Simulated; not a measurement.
All-electron atom: Ac7+ in [Hg] 6p2.

All-electron calculation, Dirac Kohn-Sham, PBE, spin-unpolarised, spherical densities, finite nucleus; open shells are shared between the two j in proportion to 2j + 1; Fermi nuclear charge, rms radius 5.6697 fm. Program: a radial shooting solver on a logarithmic mesh with Libxc functionals.

Energy parts (eV):
part                       energy
total                  -701037.24
kinetic                 843292.27
electron-nucleus      -1789004.61
Hartree                 256858.71
exchange-correlation    -12183.61

Orbitals (lengths in bohr, moments of r in powers of bohr; <r^-3> diverges for s and p1/2; r(max) is where P^2 peaks):
1s1/2: occ. 2; eigenvalue (eV) -106838.5; r(max) 0.008617
2s1/2: occ. 2; eigenvalue (eV) -19769.82; r(max) 0.05105
2p1/2: occ. 2; eigenvalue (eV) -19061.10; r(max) 0.03672
2p3/2: occ. 4; eigenvalue (eV) -15811.53; r(max) 0.04527; <r^-3> 31330
3s1/2: occ. 2; eigenvalue (eV) -4989.271; r(max) 0.1439
3p1/2: occ. 2; eigenvalue (eV) -4663.922; r(max) 0.1334
3p3/2: occ. 4; eigenvalue (eV) -3921.924; r(max) 0.1504; <r^-3> 7661
3d3/2: occ. 4; eigenvalue (eV) -3394.614; r(max) 0.1160; <r^-3> 1358
3d5/2: occ. 6; eigenvalue (eV) -3241.500; r(max) 0.1206; <r^-3> 1065
4s1/2: occ. 2; eigenvalue (eV) -1299.375; r(max) 0.3210
4p1/2: occ. 2; eigenvalue (eV) -1153.657; r(max) 0.3172
4p3/2: occ. 4; eigenvalue (eV) -963.5347; r(max) 0.3507; <r^-3> 1981
4d3/2: occ. 4; eigenvalue (eV) -728.0611; r(max) 0.3392; <r^-3> 326.5
4d5/2: occ. 6; eigenvalue (eV) -692.7952; r(max) 0.3490; <r^-3> 249.4
4f5/2: occ. 6; eigenvalue (eV) -384.2609; r(max) 0.2999; <r^-3> 59.89
4f7/2: occ. 8; eigenvalue (eV) -375.3725; r(max) 0.3042; <r^-3> 56.29
5s1/2: occ. 2; eigenvalue (eV) -340.1895; r(max) 0.6748
5p1/2: occ. 2; eigenvalue (eV) -285.1495; r(max) 0.6972
5p3/2: occ. 4; eigenvalue (eV) -242.2448; r(max) 0.7688; <r^-3> 445.6
5d3/2: occ. 4; eigenvalue (eV) -161.3258; r(max) 0.8409; <r^-3> 59.57
5d5/2: occ. 6; eigenvalue (eV) -154.9927; r(max) 0.8649; <r^-3> 45.06
6s1/2: occ. 2; eigenvalue (eV) -112.7063; r(max) 1.423
6p1/2: occ. 0.666667; eigenvalue (eV) -95.4407; r(max) 1.535
6p3/2: occ. 1.33333; eigenvalue (eV) -86.3049; r(max) 1.685; <r^-3> 96.47

The highest occupied level is 6p3/2 at -86.305 eV. Summed over all electrons, <r^2> = 33.05 bohr^2, which gives a Langevin (diamagnetic) susceptibility term of -26.2 x 10^-6 cm^3/mol. For comparison, the ionisation energy in NIST's Atomic Spectra Database is 99 eV (theoretical). In exact Kohn-Sham theory the highest level is minus the ionisation energy, but local and semilocal functionals leave it too shallow, through self-interaction and a potential that decays too fast; potentials with the right tail come closer. The density falls to 0.001 e/bohr^3 at r = 3.08 bohr. The electron density at the nucleus is 4.846e+06 e/bohr^3.

Beside tabulated values, note that spin-unpolarised runs miss the spin-polarisation part of the exchange energy of open shells.

Timing: the calculation behind this took 0.19 s (wall time) on one thread (processor not recorded).
